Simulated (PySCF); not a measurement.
Geometry:
| atom | x (Å) | y (Å) | z (Å) |
| --- | --- | --- | --- |
| Zn1 | 1.120 | 0.007 | 0.796 |
| C2 | 0.522 | -0.011 | 2.707 |
| H3 | -0.573 | 0.000 | 2.860 |
| H4 | 0.916 | 0.857 | 3.267 |
| H5 | 0.898 | -0.903 | 3.240 |
| C6 | 2.730 | 0.039 | -0.395 |
| H7 | 2.511 | 0.054 | -1.479 |
| H8 | 3.381 | -0.838 | -0.228 |
| H9 | 3.362 | 0.923 | -0.194 |
| N10 | -0.348 | 1.479 | -0.255 |
| C11 | -1.224 | 2.078 | 0.737 |
| C12 | 0.443 | 2.496 | -0.926 |
| C13 | -1.073 | 0.640 | -1.200 |
| C14 | -1.468 | -0.701 | -0.605 |
| N15 | -0.316 | -1.508 | -0.226 |
| C16 | 0.344 | -2.107 | -1.372 |
| C17 | -0.668 | -2.521 | 0.753 |
| H18 | -1.931 | 2.799 | 0.277 |
| H19 | -0.622 | 2.603 | 1.492 |
| H20 | -1.798 | 1.308 | 1.265 |
| H21 | -0.189 | 3.208 | -1.495 |
| H22 | 1.160 | 2.022 | -1.610 |
| H23 | 1.018 | 3.065 | -0.182 |
| H24 | -0.422 | 0.480 | -2.073 |
| H25 | -1.982 | 1.151 | -1.581 |
| H26 | -2.122 | -1.240 | -1.323 |
| H27 | -2.072 | -0.535 | 0.300 |
| H28 | -0.311 | -2.839 | -1.887 |
| H29 | 1.260 | -2.618 | -1.045 |
| H30 | 0.649 | -1.337 | -2.092 |
| H31 | -1.404 | -3.249 | 0.355 |
| H32 | 0.235 | -3.073 | 1.053 |
| H33 | -1.080 | -2.044 | 1.652 |

Geometry: PBE0-D3(BJ)/def2-SVP; GIAO shifts from PySCF, gas phase, non-relativistic, averaged over equivalent atoms.

At PBE0/pcSseg-1 (pcSseg-2 on Zn) (353 basis functions):
```json
{"atoms": "C13/C14", "δ (ppm)": "55.9"}
{"atoms": "C11/C12/C16/C17", "δ (ppm)": "46.0"}
{"atoms": "C2/C6", "δ (ppm)": "-17.2"}
{"atoms": "H18/H19/H20/H21/H22/H23/H28/H29/H30/H31/H32/H33", "δ (ppm)": "2.14"}
{"atoms": "H24/H25/H26/H27", "δ (ppm)": "2.11"}
{"atoms": "H3/H4/H5/H7/H8/H9", "δ (ppm)": "-1.08"}
{"atoms": "N10/N15", "δ (ppm)": "44.0"}
```

δ = σ(ref) − σ, references computed at the same level: 13C (184.41 ppm) and 1H (31.27 ppm) vs TMS; 15N (265.67 ppm) against NH3.

Estimate the result of repeating the calculation with PBE/pcSseg-1 (pcSseg-2 on Zn).

## Answers


```json
{"atoms": "C13/C14", "δ at PBE/pcSseg-1 (pcSseg-2 on Zn)": "58.2", "change": "+2.3"}
{"atoms": "C11/C12/C16/C17", "δ at PBE/pcSseg-1 (pcSseg-2 on Zn)": "47.4", "change": "+1.4"}
{"atoms": "C2/C6", "δ at PBE/pcSseg-1 (pcSseg-2 on Zn)": "-16.4", "change": "+0.8"}
{"atoms": "H18/H19/H20/H21/H22/H23/H28/H29/H30/H31/H32/H33", "δ at PBE/pcSseg-1 (pcSseg-2 on Zn)": "2.19", "change": "+0.05"}
{"atoms": "H24/H25/H26/H27", "δ at PBE/pcSseg-1 (pcSseg-2 on Zn)": "2.21", "change": "+0.10"}
{"atoms": "H3/H4/H5/H7/H8/H9", "δ at PBE/pcSseg-1 (pcSseg-2 on Zn)": "-0.96", "change": "+0.12"}
{"atoms": "N10/N15", "δ at PBE/pcSseg-1 (pcSseg-2 on Zn)": "55.4", "change": "+11.4"}
```

Referencing at the same level of theory: 13C (180.03 ppm), 1H (31.20 ppm) vs TMS; NH3 for 15N (265.06 ppm).

The largest change is at N10/N15 (nitrogen bonded to 3 C, Zn). Cost: 353 basis functions. The order of the carbon signals is the same at both levels.

Experimental scales use liquid or dissolved standards, which lie at an offset from isolated NH3 (liquid NH3: subtract about 20 ppm).

Wall time of the runs with 33 atoms in the input: PBE/pcSseg-1 Zn:pcSseg-2 NMR shielding, 73 s; PBE0/pcSseg-1 Zn:pcSseg-2 NMR shielding, 81 s. They ran on 2 threads of Intel Xeon 6975P-C. The times give a sense of scale, and aren't a controlled comparison. The hosts were shared with other jobs.
